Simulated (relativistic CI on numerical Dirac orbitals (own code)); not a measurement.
# The 6d ions of charge 5+

Computed by Dirac-Coulomb-Breit CI, orbitals from a KLI potential per configuration, model QED (radiative potential, 1s self-energy scaled to tabulated hydrogen-like ionisation energies), valence Slater integrals scaled by 0.85 (own radial code, finite nucleus).

Each species is treated in one configuration, given outside its closed core, with all valence electrons in the open shell. Radial values are for the open shell of highest l, unscaled and averaged over j; ζ includes the Breit term. Labels give the leading LS character, summed over repeated terms.

```
 Ion  Configuration  Its lowest level  LS weight (%)    g_J  g√(J(J+1))  ζ (cm⁻¹)  F² (cm⁻¹)  F⁴ (cm⁻¹)
Sg⁵⁺             6d             ²D3/2            100  0.799        1.55      5863                      
Bh⁵⁺            6d²               ³F2             83  0.730        1.79      6690      61400      41660
Hs⁵⁺            6d³             ⁴F3/2             66  0.586        1.13      7570      63260      42950
Mt⁵⁺            6d⁴               ³P0             51               0.00      8502      65140      44250
Ds⁵⁺            6d⁵   J = 5/2 (mixed)             39  1.608        4.76      9487      67010      45540
Rg⁵⁺            6d⁶     J = 4 (mixed)             49  1.330        5.95     10530      68880      46830
Cn⁵⁺            6d⁷                 ?              ?      ?           ?         ?          ?          ?
```

Question: Fill in the row of Cn⁵⁺.

Answer: Its lowest level ⁴F9/2; LS weight (%) 68; g_J 1.254; g√(J(J+1)) 6.24; ζ (cm⁻¹) 11620; F² (cm⁻¹) 70720; F⁴ (cm⁻¹) 48110.

Timing: 7 timed runs behind this took 0.26 to 0.28 s of wall time each (median 0.27 s), on one thread (processor not recorded).
